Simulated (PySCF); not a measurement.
## How ionic is MAt along the alkali metals?

r²SCAN in PySCF with def2-SVP on every atom (core potentials on Rb, Cs, At), for the lowest determinant that a PBE0 search found; no spin–orbit coupling. A negative dipole means M(+)At(−).

| M | state (unpaired electrons) | Re (Å) | μ (D) |
| --- | --- | --- | --- |
| Na | singlet (closed shell) | 2.811 | -8.96 |
| K | singlet (closed shell) | 3.174 | -11.26 |
| Rb | singlet (closed shell) | 3.335 | -12.02 |
| Cs | singlet (closed shell) | 3.494 | -12.12 |

Problem. Give the ionic character |μ|/(e·Re) of each, with 1 e·Å = 4.803 D, and the positive end.

Solution. NaAt 66 % (Na positive), KAt 74 % (K positive), RbAt 75 % (Rb positive), CsAt 72 % (Cs positive). Lone pairs and polarisation enter μ too, so this number is only a rough measure of charge transfer.

Spin–orbit coupling is left out, which matters for elements this heavy, above all for dissociation energies.
